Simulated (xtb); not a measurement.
xtb input (GFN-FF):

```bash
xtb mol.xyz --gfnff --opt tight --chrg 1 --uhf 0
```
mol.xyz:
```
5

Si     0.07253598    -0.53002371     0.04682337
O     -0.21538063     1.00680148    -0.08995320
H     -1.13206193    -1.35482793     0.10253438
H      1.44688769    -1.03755037     0.10864936
H      0.39271559     1.75829848    -0.14708533
```

Output:

```
           -------------------------------------------------
          |                Calculation Setup                |
           -------------------------------------------------

          ==================== Thresholds ====================
          CN  :   150.00000
          rep :   500.00000
          disp:  2500.00000
          HB1 :   250.00000
          HB2 :   450.00000

          Pauling EN used:
          Z : 1  EN :  2.20
          Z : 8  EN :  3.44
          Z :14  EN :  1.90
          electric field strengths (au): 0.000

           -------------------------------------------------
          |           Force Field Initialization            |
           -------------------------------------------------

          distances ...
          ----------------------------------------
          generating topology and atomic info file ...
          pair mat ...
          computing topology distances matrix with Floyd-Warshall algo ...
          making topology EEQ charges ...
          #fragments for EEQ constrain: 1
          ----------------------------------------
          generating topology and atomic info file ...
          pair mat ...
          computing topology distances matrix with Floyd-Warshall algo ...
          making topology EEQ charges ...
          #fragments for EEQ constrain: 1
          rings ...
          # BATM   4
          # H in HB   3
          doing iterative Hueckel for 1 subsystem(s) ...

  atom   neighbors  erfCN metchar sp-hybrid imet pi  qest     coordinates
    1  Si      3    2.76   0.04         2    0    0   0.489    0.137073   -1.001600    0.088483
    2  O       2    1.92   0.00         3    0    0  -0.314   -0.407010    1.902579   -0.169987
    3  H       1    0.96   0.01         0    0    0   0.200   -2.139287   -2.560254    0.193762
    4  H       1    0.96   0.01         0    0    0   0.200    2.734221   -1.960686    0.205318
    5  H       1    0.97   0.01         0    0    0   0.426    0.742125    3.322703   -0.277951

          #atoms :   5
          #bonds :   4
          #angl  :   4
          #tors  :   2
          #nmol  :   1
          #optfrag :   1
           -------------------------------------------------
          |                   G F N - F F                   |
          |          A general generic force-field          |
          |                  Version 1.0.3                  |
           -------------------------------------------------
          Number of HB bonds (bound hydrogen)     0
          Number of HB bonds (unbound hydrogen)   0
          Number of XB bonds                      0
[...]
 total energy gain   :        -0.0032325 Eh       -2.0285 kcal/mol
 total RMSD          :         0.1293912 a0        0.0685 Å
 total power (kW/mol):        -0.6528498 (step)-2844.6557 (real)
------------------------------------------------------------------------

 ANCopt (total)                0 d,  0 h,  0 min,  0.003 sec
 optimizer setup                ...        0 min,  0.000 sec (  4.967%)
 model hessian                  ...        0 min,  0.000 sec (  9.264%)
 ANC generation                 ...        0 min,  0.000 sec (  6.232%)
 coordinate transformation      ...        0 min,  0.000 sec (  2.085%)
 single point calculation       ...        0 min,  0.001 sec ( 24.350%)
 optimization log               ...        0 min,  0.001 sec ( 17.004%)
 hessian update                 ...        0 min,  0.000 sec (  2.550%)
 rational function              ...        0 min,  0.000 sec ( 15.605%)

================
 final structure:
================
5
 xtb: 6.7.1
Si           0.06789550195722       -0.55377433643398        0.04881880219585
O           -0.18262166529389        1.06347176879714       -0.09443205602712
H           -1.12682711319133       -1.42022970731949        0.10826372789389
H            1.43431412054470       -1.10189416847223        0.11405525945019
H            0.37193585598331        1.85512439342857       -0.15573715351281

 Bond Distances (Angstroems)
 ---------------------------
Si1-O2=1.6428        Si1-H3=1.4770        Si1-H4=1.4737        O2-Si1=1.6428        O2-H5=0.9685         H3-Si1=1.4770
H4-Si1=1.4737        H5-O2=0.9685
 O  H  Rav=0.9685 sigma=0.0000  Rmin=0.9685  Rmax=0.9685     1
 Si H  Rav=1.4754 sigma=0.0017  Rmin=1.4737  Rmax=1.4770     2
 Si O  Rav=1.6428 sigma=0.0000  Rmin=1.6428  Rmax=1.6428     1

 selected bond angles (degree)
 --------------------
H3-Si1-O2=117.24               H4-Si1-O2=120.76               H4-Si1-H3=122.01               H5-O2-Si1=136.29

 selected dihedral angles (degree)
 ---------------------------------
H5-O2-Si1-H3=180.00           H5-O2-Si1-H4=  0.00
           -------------------------------------------------
          |                Final Singlepoint                |
           -------------------------------------------------
         :::::::::::::::::::::::::::::::::::::::::::::::::::::
         ::                     SUMMARY                     ::
         :::::::::::::::::::::::::::::::::::::::::::::::::::::
         :: total energy               0.908548475529 Eh    ::
         :: gradient norm              0.000102747341 Eh/a0 ::
         ::.................................................::
         :: bond energy               -0.479303337528 Eh    ::
         :: angle energy               0.004530476654 Eh    ::
         :: torsion energy             0.000118113983 Eh    ::
         :: repulsion energy           0.028085449751 Eh    ::
         :: electrostat energy         1.356009650926 Eh    ::
         :: dispersion energy         -0.000891722387 Eh    ::
         :: HB energy                  0.000000000000 Eh    ::
         :: XB energy                  0.000000000000 Eh    ::
         :: bonded atm energy         -0.000000155870 Eh    ::
         :: external energy            0.000000000000 Eh    ::
         :: add. restraining           0.000000000000 Eh    ::
         :: total charge               1.000000000000 e     ::
         :::::::::::::::::::::::::::::::::::::::::::::::::::::

           -------------------------------------------------
          |                Property Printout                |
           -------------------------------------------------

molecular dipole:
                 x           y           z       tot (Debye)
 q only:        0.648      -0.550       0.056       2.164
           -------------------------------------------------
          |                Geometry Summary                 |
           -------------------------------------------------

      molecular mass/u    :       47.1087259
   center of mass at/Å    :       -0.0070081       0.0167610      -0.0015421
  moments of inertia/u·Å² :        0.3754219E+01   0.3407847E+02   0.3783268E+02
rotational constants/cm⁻¹ :        0.4490317E+01   0.4946711E+00   0.4455838E+00

 * 4 selected distances

     #   Z          #   Z                                           value/Å
     1  14 Si       2   8 O                                       1.6427919 (max)
     1  14 Si       3   1 H                                       1.4770380
     1  14 Si       4   1 H                                       1.4736999
     2   8 O        5   1 H                                       0.9685073 (min)

 * 3 distinct bonds (by element types)

   Z      Z             #   av. dist./Å        max./Å        min./Å
   1 H    8 O           1     0.9685073     0.9685073     0.9685073
   1 H   14 Si          2     1.4753689     1.4770380     1.4736999
   8 O   14 Si          1     1.6427919     1.6427919     1.6427919

optimized geometry written to: xtbopt.xyz

           -------------------------------------------------
          | TOTAL ENERGY                0.908548475529 Eh   |
          | GRADIENT NORM               0.000102747341 Eh/α |
           -------------------------------------------------
########################################################################
[WARNING] Runtime exception occurred
-1- gfnff_setup: Could not read topology file.
########################################################################
Note: The following floating-point exceptions are signalling: IEEE_UNDERFLOW_FLAG IEEE_DENORMAL
normal termination of xtb

------------------------------------------------------------------------
------------------------------------------------------------------------
 total:
 SCF:
 ANC optimizer:
```

It need not be the lowest isomer of its formula.
